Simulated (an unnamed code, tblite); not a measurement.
Removing and adding an electron: NiCl2(CO)2 (NiC2Cl2O2). Charge 0, multiplicity 3. Geometry: B3LYP-D4/def2-SVP. The unnamed code, gas phase; energy differences of separate SCF runs; the oxidised species was run as a quartet alone; the reduced species was run as a doublet alone.

```xyz
7

Ni    0.234    0.474    0.339
Cl   -0.853    2.309   -0.146
Cl    1.857   -0.250    1.612
C    -1.081   -0.873    0.920
O    -1.785   -1.600    1.417
C     0.665    0.016   -1.529
O     0.962   -0.076   -2.612
```

The xTB rows come from tblite. Correlated methods freeze 19 core orbitals; core or outer-core shells of Ni are correlated, in sets that lack core-valence functions. The rows differ in basis, and correlated rows in double-zeta sets carry the largest basis error. In CCSD on the charge 1 quartet the largest single amplitude is 0.22, so its Hartree–Fock determinant may place the open shell otherwise than the density functionals do. At PBE0-D4/def2-TZVP a singlet of charge 0 lies 0.27 eV below the triplet, each at its own geometry.

```tsv
level	−HOMO (eV)	vertical IE (eV)	−LUMO (eV)	vertical EA (eV)	HOMO–LUMO gap (eV)	IE − EA (eV)	remarks
r2SCAN-D4/def2-TZVP	6.90	9.66	5.58	–	1.32	–	–
PBE0-D4/def2-TZVP	8.01	9.95	4.03	–	3.98	–	–
PBE0-D4/def2-TZVPD	8.08	–	4.08	2.93	4.00	–	–
CCSD/def2-SVP	–	9.70	–	–	–	–	large T1 (0.059) (+1 quartet)
CCSD(T)/def2-SVP	–	9.51	–	–	–	–	large T1 (0.059) (+1 quartet)
```

Estimate the rows for GFN1-xTB, GFN2-xTB, PBE-D4/def2-TZVP, PBE-D4/def2-TZVPD, r2SCAN-D4/def2-TZVPD.


```json
{"level": "GFN1-xTB", "−HOMO (eV)": "–", "vertical IE (eV)": "15.09", "−LUMO (eV)": "–", "vertical EA (eV)": "9.59", "HOMO–LUMO gap (eV)": "–", "IE − EA (eV)": "5.50"}
{"level": "GFN2-xTB", "−HOMO (eV)": "–", "vertical IE (eV)": "14.01", "−LUMO (eV)": "–", "vertical EA (eV)": "8.56", "HOMO–LUMO gap (eV)": "–", "IE − EA (eV)": "5.46"}
{"level": "PBE-D4/def2-TZVP", "−HOMO (eV)": "6.50", "vertical IE (eV)": "9.38", "−LUMO (eV)": "5.93", "vertical EA (eV)": "–", "HOMO–LUMO gap (eV)": "0.58", "IE − EA (eV)": "–"}
{"level": "PBE-D4/def2-TZVPD", "−HOMO (eV)": "6.59", "vertical IE (eV)": "–", "−LUMO (eV)": "6.01", "vertical EA (eV)": "3.14", "HOMO–LUMO gap (eV)": "0.58", "IE − EA (eV)": "–"}
{"level": "r2SCAN-D4/def2-TZVPD", "−HOMO (eV)": "6.96", "vertical IE (eV)": "–", "−LUMO (eV)": "5.63", "vertical EA (eV)": "2.99", "HOMO–LUMO gap (eV)": "1.33", "IE − EA (eV)": "–"}
```

Run but left out: HF/def2-SVP, MP2/def2-SVP (charge +1 quartet: a determinant that CCSD turns far, T1 0.059).   HOMO and LUMO are the levels of the spin that leaves or enters (xTB has no such levels and no spin-polarisation term). Other spin states of the ions may lie lower, which would lower the ionisation energy or raise the affinity. Raw xTB energy differences between charge states are shifted by several eV; the methods need an empirical correction for them.

Run times (inputs of 7 atoms) on Arm Neoverse V1, for example: PBE-D4/def2-TZVPD single point in the unnamed code (2 runs), 9 s each on 4 threads; r2SCAN-D4/def2-TZVPD single point in the unnamed code (2 runs), 18 to 19 s each on 4 threads; r2SCAN-D4/def2-TZVP single point in the unnamed code (2 runs), 14 to 31 s each on 4 threads; PBE0-D4/def2-TZVPD single point in the unnamed code (2 runs), 42 to 53 s each on 4 threads; CCSD(T)/def2-SVP single point in the unnamed code (2 runs), 1.8 to 3 min each on 4 threads. The times give a sense of scale, and aren't a controlled comparison. The hosts were shared, so the times are rough. The unnamed code was a development build.
